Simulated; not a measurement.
Single points on As(NMe2)3 (C6H18AsN3).

```yaml
crystal:
  periodic: [false, false, false]
  atoms:
    - {symbol: As, position_ang: [0.096024, 0.202561, 1.053809]}
    - {symbol: N, position_ang: [1.658457, 0.206853, 0.049396]}
    - {symbol: C, position_ang: [2.861942, -0.225631, 0.721959]}
    - {symbol: C, position_ang: [1.680371, 0.023611, -1.383388]}
    - {symbol: H, position_ang: [3.098846, -1.299036, 0.550100]}
    - {symbol: H, position_ang: [2.767686, -0.072377, 1.809504]}
    - {symbol: H, position_ang: [3.736818, 0.359347, 0.375518]}
    - {symbol: H, position_ang: [0.741972, 0.393655, -1.821598]}
    - {symbol: H, position_ang: [2.515590, 0.596438, -1.832683]}
    - {symbol: H, position_ang: [1.813763, -1.039193, -1.679993]}
    - {symbol: N, position_ang: [-0.806182, 1.381148, -0.106947]}
    - {symbol: C, position_ang: [-2.229094, 1.514822, 0.147203]}
    - {symbol: C, position_ang: [-0.168822, 2.672459, -0.288151]}
    - {symbol: H, position_ang: [-2.461653, 2.181146, 1.007959]}
    - {symbol: H, position_ang: [-2.673953, 0.529456, 0.347233]}
    - {symbol: H, position_ang: [-2.726794, 1.945464, -0.741110]}
    - {symbol: H, position_ang: [0.916356, 2.546591, -0.411144]}
    - {symbol: H, position_ang: [-0.567079, 3.158703, -1.197664]}
    - {symbol: H, position_ang: [-0.342705, 3.372225, 0.559975]}
    - {symbol: N, position_ang: [-0.929630, -1.264866, 0.562417]}
    - {symbol: C, position_ang: [-0.916976, -2.395017, 1.463270]}
    - {symbol: C, position_ang: [-1.251027, -1.598806, -0.805519]}
    - {symbol: H, position_ang: [-1.916407, -2.871671, 1.510547]}
    - {symbol: H, position_ang: [-0.654878, -2.067756, 2.482683]}
    - {symbol: H, position_ang: [-0.192661, -3.184816, 1.163720]}
    - {symbol: H, position_ang: [-1.249852, -0.688053, -1.422086]}
    - {symbol: H, position_ang: [-0.538838, -2.327093, -1.249631]}
    - {symbol: H, position_ang: [-2.261263, -2.050173, -0.865389]}
basis:
  gaussian: {orbitals: def2-TZVP, initial_orbitals: start.molden}
hamiltonian: {xc: pbe0, dispersion: d4}
scf: {omitted_lower_state_checks: [starts]}
output: {orbitals: {seedname: orbitals}}
```

The file start.molden holds the orbitals of an earlier run on this structure, at another level or in another basis.

```sh
$ dft run in.yaml --threads 6 --pin off --events-out ev --progress --plain --max-ram 7833MiB
```

Output, abridged:

```
Functional definition: PBE0
2760 factors; their error is unknown
mean field evaluation 1: about -71803.7778 eV, gradient 2.0e2 eV
mean field evaluation 2: about -71809.6790 eV, gradient 6.2e0 eV
mean field evaluation 4: about -71809.9828 eV, gradient 7.9e-1 eV
mean field evaluation 8: about -71809.9836 eV, gradient 2.3e-5 eV
mean field -71809.98363209 eV, -2638.9682239243 hartree, gradient 2.3e-5 eV, S^2 0.000000; 0 other end points of the search recorded, 0 dependent functions left out
reference -71809.98368086 eV, -2638.9682257163 hartree; 54, 54 occupied and 381, 381 virtual orbitals, 2760 factors
Total energy: -71810.71503362 eV, -2638.9951024346 hartree
Checks for a lower state left out: starts
```

Hardware: 6 threads of Intel Xeon on a shared host. Wall time 30 s, peak host memory 2.3 GiB.

As the first input, with `hamiltonian: {xc: {name: revPBE}, dispersion: d4}`, `output: {forces: true, orbitals: {seedname: orbitals}}` (abridged; 18 s):

```
Functional definition: revPBE
mean field -71822.06702527 eV, -2639.4122804331 hartree, gradient 2.5e-5 eV, S^2 0.000000
Total energy: -71824.59269242 eV, -2639.5050969890 hartree
Atom 0 force     0.048301     0.056426     0.378908 eV/Å
Atom 1 force     0.042093     0.141224    -0.050198 eV/Å
Atom 2 force     0.253273    -0.114518     0.153106 eV/Å
Atom 3 force    -0.035622    -0.031387    -0.306147 eV/Å
Atom 4 force    -0.026548     0.050071     0.002570 eV/Å
Atom 5 force    -0.010512    -0.010195    -0.041602 eV/Å
Atom 6 force    -0.049336    -0.016181     0.006337 eV/Å
Atom 7 force     0.068970    -0.037291     0.032586 eV/Å
Atom 8 force    -0.029109    -0.016724     0.028675 eV/Å
Atom 9 force    -0.010328     0.053883     0.027376 eV/Å
Atom 10 force     0.024580    -0.136957    -0.243018 eV/Å
Atom 11 force    -0.327971    -0.007338     0.100559 eV/Å
Atom 12 force     0.191303     0.286565    -0.006755 eV/Å
Atom 13 force     0.018358    -0.026134    -0.030247 eV/Å
Atom 14 force     0.026135     0.063255    -0.015352 eV/Å
Atom 15 force     0.033269    -0.014785     0.024286 eV/Å
Atom 16 force    -0.069878     0.010504     0.005576 eV/Å
Atom 17 force     0.004622    -0.030314     0.030266 eV/Å
Atom 18 force     0.003523    -0.035453    -0.027984 eV/Å
Atom 19 force    -0.150516     0.012170     0.011882 eV/Å
Atom 20 force     0.020039    -0.240389     0.179530 eV/Å
Atom 21 force    -0.053340    -0.030114    -0.304474 eV/Å
Atom 22 force     0.044276     0.036867    -0.013402 eV/Å
Atom 23 force     0.001505    -0.001762    -0.040769 eV/Å
Atom 24 force    -0.033702     0.053657     0.008056 eV/Å
Atom 25 force     0.007246    -0.073316     0.043633 eV/Å
Atom 26 force    -0.027293     0.039932     0.032500 eV/Å
Atom 27 force     0.036662     0.018303     0.014104 eV/Å
Dipole moment:     0.020257    -0.061200    -0.073466 e Å
Checks for a lower state left out: starts
```

The first input with `gaussian: {orbitals: def2-SVP, initial_orbitals: start.molden}`, `correlation: {method: mp2}` and without the key `hamiltonian` (abridged; 14 s):

```
Functional definition: HF
mean field -71691.54376746 eV, -2634.6156391804 hartree, gradient 1.8e-6 eV, S^2 0.000000
18 core orbitals not correlated: weight in the atoms' cores, before any rotation towards them, 1.000 or more for the frozen orbitals, at most 0.000 for the correlated occupied ones
second order -44.12840040 eV of doubles, -0.00000000 eV of singles
Total energy: -71735.67216786 eV, -2636.2373279839 hartree
Checks for a lower state left out: starts
```

The first input with `gaussian: {orbitals: def2-SVP, initial_orbitals: start.molden}`, `hamiltonian: {xc: pbe, dispersion: d4}` (abridged; 6 s):

```
Functional definition: PBE
mean field -71787.19087718 eV, -2638.1306056306 hartree, gradient 1.7e-5 eV, S^2 0.000000
Total energy: -71788.03916169 eV, -2638.1617795114 hartree
Checks for a lower state left out: starts
```

The first input with `hamiltonian: {xc: {name: B2PLYP}}` and without the key `output` (abridged; 51 s):

```
Functional definition: B2PLYP
mean field -71793.01715395 eV, -2638.3447173529 hartree, gradient 1.9e-6 eV, S^2 0.000000
18 core orbitals not correlated: weight in the atoms' cores, before any rotation towards them, 1.000 or more for the frozen orbitals, at most 0.000 for the correlated occupied ones
second order -63.91355993 eV of doubles, -0.00000000 eV of singles
Total energy: -71810.27407988 eV, -2638.9788976837 hartree
Checks for a lower state left out: starts
```

Geometry: r2SCAN-D4/def2-SVP.

Correlated methods freeze 18 core orbitals; core or outer-core shells of As are correlated, in sets that lack core-valence functions.
